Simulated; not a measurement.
Reaction (germylene formation by 1,1-elimination): `CN[CH2][GeH3]` → `[GeH2]` + `CNC`

Calculated with an electronic-structure code (gas phase, PBE0-D4/def2-TZVP geometries, no zero-point term in ΔE). CCSD(T)/CBS adds triple-zeta CCSD(T) − MP2 to the extrapolated MP2 energy (def2 sets, frozen cores). DFT in def2-TZVPP. B3LYP here is the variant with VWN-RPA as its local correlation; programs differ in this. For Ge outer-core shells are correlated without core-valence functions, which leaves a few kJ/mol of doubt a bond. Scalar relativity is left out up to krypton. One conformer a species, not always the lowest.

**Question.** Is it downhill or uphill in electronic energy at CCSD(T)/CBS, and by how much? (Estimate.)

**Answer.** Computed: Uphill: ΔE = +150.3 kJ/mol.

**Question.** What do these levels give: PBE0-D4, B3LYP-D4, PBE, MP2/def2-QZVPP, SCS-MP2/def2-QZVPP, CCSD/CBS(def2)? (An estimate is asked.)

**Answer.** Computed: PBE0-D4 153.1, B3LYP-D4 129.8, PBE 137.0, MP2/def2-QZVPP 168.1, SCS-MP2/def2-QZVPP 152.6, CCSD/CBS(def2) 144.3 kJ/mol.

Largest T1 diagnostic among the species: 0.012.

The D4 term adds +12.9 kJ/mol with B3LYP and +7.1 kJ/mol with PBE0; it sums over pairs of atoms, weighted by their polarisabilities, and B3LYP, whose exchange is more repulsive, gets the larger term. From PBE to PBE0 (25 % exact exchange), in def2-TZVPP and without D4, ΔE moves by +9.0 kJ/mol. In def2-TZVPP, CCSD(T) changes the Hartree–Fock value by +40.5 kJ/mol (the triples alone add +6.0 kJ/mol) and MP2 changes it by +57.2 kJ/mol.

Wall times of runs on species here (3 to 13 atoms): PBE0-D4/def2-TZVPP single point (3 runs), 0.55 to 4.1 s each on 2 to 4 threads; CCSD(T)/def2-QZVPP single point, 6.5 s on 2 threads; MP2/def2-QZVPP single point (2 runs), 12 to 37 s each on 2 to 4 threads; PBE0-D4/def2-TZVP vibrational analysis (2 runs), 3 to 67 s each on 2 threads. The processor was Arm Neoverse V1 (where recorded). Some hosts were shared, and the program was a development build.
